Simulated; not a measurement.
# Abstraction of H: GeH3F + C4H9 → GeH2F + C4H10

Species: GeH3F `[F][GeH3]`, singlet; C4H9 `[CH2]CCC`, doublet; GeH2F `[F][GeH2]`, doublet; C4H10 (butane) `CCCC`, singlet. A radical takes H: the energy is the difference in strength between the Ge–H bond broken and the C–H bond made.

Shapes, held fixed at every level: PBE0-D4/def2-TZVP. Flexible molecules stand in one conformer, not always the lowest. Programs: an electronic-structure code. The zero-point and thermal change to 298 K, harmonic and unscaled (PBE0-D4/def2-TZVP), is +13.7 kJ/mol.

| level | kind | ΔH(298 K) (kJ/mol) |
| --- | --- | --- |
| HF/def2-SVP | Hartree–Fock | -35.0 |
| r2SCAN-D4/def2-TZVPP | meta-GGA | -56.5 |
| B3LYP-D4/def2-TZVPP | global hybrid | -64.5 |
| BHLYP-D4/def2-TZVPP | global hybrid | -55.5 |
| r2SCAN0-D4/def2-TZVPP | global hybrid | -54.5 |
| B2PLYP/def2-TZVPP | double hybrid | -63.2 |
| MP2/def2-SVP | perturbation theory | -69.4 |
| MP2/def2-TZVPP | perturbation theory | -68.1 |

MP2/def2-TZVPP gives ΔH(298 K) = -68.1 kJ/mol; the levels span -69.4 to -35.0. The median of the levels is -59.8. No measured value is set beside it here. Open shells run unrestricted unless RO is named. Relativity is left out for Ge unless named. Correlated rows may include outer-core shells of Ge, which these sets cover unevenly.

Run times: 32 timed runs behind this (inputs of 4 to 14 atoms) took 1.4 s to 3.1 min of wall time each (median 4.8 s), on 2 to 4 threads of Arm Neoverse V1 (where recorded), plus one NVIDIA H100 GPU for one of the runs. Some hosts and some GPUs were shared, and the program was a development build.
